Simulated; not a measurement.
Isoelectronic series with 35 electrons, all held in the configuration [Ar] 3d10 4s2 4p5, which need not be the ground one along the series. Method: scalar-relativistic Kohn-Sham, PBE, spin-polarised, spherical densities, point nucleus; open shells are filled with parallel spins first (spin-orbit coupling, left out, can overturn this in heavy ions); computed with a radial shooting solver on a logarithmic mesh with Libxc functionals. Total energies (hartree) and mean radii <r> (bohr):

\begin{tabular}{lrrrr}
ion & E (hartree) & 4p down & 4p up & 4s down \\ \hline
Br & -2606.41965 & 2.119 & 2.094 & 1.675 \\
Zr5+ & -3592.74099 & 1.281 & 1.279 & 1.169 \\
Rh10+ & -4754.54830 & 0.9647 & 0.9636 & 0.9109 \\
Sn15+ & -6095.34310 & 0.7814 & 0.7809 & 0.7496 \\
Cs20+ & -7619.8575 & 0.6588 & 0.6585 & 0.6374 \\
Nd25+ & -9333.8767 & 0.5701 & 0.5698 & 0.5540 \\
Tb30+ & -11244.3162 & 0.5024 & 0.5022 & 0.4891 \\
Yb35+ & -13359.3977 & 0.4489 & 0.4488 & 0.4371 \\
Re40+ & -15688.9116 & 0.4054 & 0.4054 & 0.3941 \\
Hg45+ & -18244.5869 & 0.3693 & 0.3693 & 0.3580 \\
At50+ & -21040.6135 & 0.3388 & 0.3388 & 0.3270 \\
Th55+ & -24094.3951 & 0.3126 & 0.3126 & 0.3001 \\
Am60+ & -27427.6676 & 0.2899 & 0.2899 & 0.2763 \\
Fm65+ & -31068.2287 & 0.2700 & 0.2700 & 0.2550 \\
Db70+ & -35052.7452 & 0.2523 & 0.2523 & 0.2357 \\
Ds75+ & -39431.6109 & 0.2366 & 0.2365 & 0.2181 \\
\end{tabular}

Timing: 16 timed runs behind this took 0.18 to 0.23 s of wall time each (median 0.22 s), on one thread (processor not recorded).
